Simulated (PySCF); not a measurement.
Precursor series Nb Cl-CH3. Isolated molecules, 0 K electronic values unless said otherwise. One relaxed conformer stands for each flexible species; it need not be the lowest.

The numbers are results of PySCF with TPSSh-D3(BJ)/def2-TZVP // BP86-D3(BJ)/def2-SVP, not measurements. All candidates: neutral, multiplicity 1. 

| Property | Value |
|---|---|
| LUMO | -4.34 eV |
| dipole moment | 1.35 D |
| HOMO–LUMO gap | 3.83 eV |

Q: Say which member has these values.
A. [Nb(Cl)4(CH3)]
B. [Nb(Cl)5]
C. [Nb(Cl)(CH3)4]
D. [Nb(Cl)2(CH3)3]

A: A, [Nb(Cl)4(CH3)]. The others give [Nb(Cl)(CH3)4]: -2.94 eV, 2.21 D, 4.01 eV; [Nb(Cl)5]: -4.81 eV, 0.00 D, 3.69 eV; [Nb(Cl)2(CH3)3]: -3.41 eV, 1.63 D, 3.87 eV
